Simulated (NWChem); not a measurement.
C2H6F2OSi; SMILES OC[C@@H](F)[SiH2]F

```xyz
12

O     -0.1215    -2.7429     0.3073
C     -0.7166    -1.5476    -0.0987
C      0.1340    -0.3525     0.2761
F      1.3845    -0.5289    -0.3277
Si    -0.5393     1.3412    -0.2484
F      0.3866     2.4930     0.4268
H      0.7767    -2.7366    -0.0457
H     -1.6958    -1.4707     0.4015
H     -0.9063    -1.5337    -1.1926
H      0.3005    -0.3669     1.3695
H     -1.9309     1.5112     0.2565
H     -0.4664     1.4865    -1.7267
```
Atoms are numbered in this order, from 1.

STO-3G and 3-21G are far too small for this property and stand as cheap habits. Structure relaxed at the PBE0/def2-SVP level.

### Question
List the 4 lowest vertical singlet excitations from Hartree-Fock/3-21G, CIS (NWChem).

### Answer
```csv
state,energy (eV),oscillator strength,leading excitation (squared amplitude)
S1,9.58,0.008,HOMO → LUMO (0.51)
S2,10.13,0.014,HOMO−1 → LUMO (0.24)
S3,10.41,0.005,HOMO−2 → LUMO (0.83)
S4,10.63,0.063,HOMO → LUMO+2 (0.25)
```
